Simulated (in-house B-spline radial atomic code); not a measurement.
**Md6+: [He] 2s2 (2p1/2)1 (2p3/2)4 3s2 3p6 3d10 4s2 4p6 4d10 4f14 5s2 5p6 5d10 5f10 6s2 6p6 (with a hole in an inner shell)**

Method: Dirac-Hartree-Fock, average of the jj configuration, Fermi nucleus of rms radius 5.89206 fm. Calculated with an all-electron radial atomic-structure program (B-spline basis).

Screening seen three ways: the hydrogenic charge with the same mean radius, Z_r = [3n² - l(l+1)]/(2<r>), the one with the same energy, Z_e = n√(-2ε), and Slater's rules. Values are occupation-weighted means over j. An effective charge above Z reflects the relativistic contraction of the inner shells.

| shell | electrons | ε (eV) | <r> (bohr) | Z_r | Z_e | Slater |
| --- | --- | --- | --- | --- | --- | --- |
| 1s | 2 | -147470 | 0.0118 | 127.11 | 104.11 | 100.70 |
| 2s | 2 | -29071 | 0.04845 | 123.84 | 92.45 | 97.20 |
| 2p | 5 | -23227 | 0.04778 | 104.64 | 82.63 | 97.20 |
| 3s | 2 | -7759.1 | 0.1264 | 106.84 | 71.64 | 90.60 |
| 3p | 6 | -6339.7 | 0.1314 | 95.16 | 64.76 | 90.60 |
| 3d | 10 | -5013.8 | 0.1218 | 86.19 | 57.59 | 80.85 |
| 4s | 2 | -2206.7 | 0.2719 | 88.28 | 50.94 | 74.25 |
| 4p | 6 | -1728.9 | 0.2932 | 78.44 | 45.09 | 74.25 |
| 4d | 10 | -1226.8 | 0.3049 | 68.87 | 37.98 | 62.85 |
| 4f | 14 | -757.31 | 0.2941 | 61.21 | 29.84 | 51.45 |
| 5s | 2 | -598.32 | 0.5526 | 67.86 | 33.16 | 44.35 |
| 5p | 6 | -438.63 | 0.6179 | 59.07 | 28.39 | 44.35 |
| 5d | 10 | -260.51 | 0.7121 | 48.45 | 21.88 | 30.85 |
| 6s | 2 | -157.63 | 1.171 | 46.10 | 20.42 | 15.75 |
| 6p | 6 | -111.32 | 1.382 | 38.35 | 17.16 | 15.75 |
| 5f | 10 | -102.75 | 0.9155 | 34.41 | 13.74 | 20.85 |

The least bound orbital is 5f7/2 at -101.5 eV, while the most diffuse is 6p3/2 (<r> = 1.444 bohr against 0.9239 bohr): energy order and size order differ. The part-filled 2p shell lies below the filled 6p shell in orbital energy.

For the 1s electron the small component carries 15.9 % of the norm, the zero-frequency Breit interaction raises the level by 669.1 eV, self-energy by 518.9 eV, and vacuum polarisation lowers it by 150.1 eV.

Time and hardware: the run behind this took 1.6 s of wall time on one thread (processor not recorded).
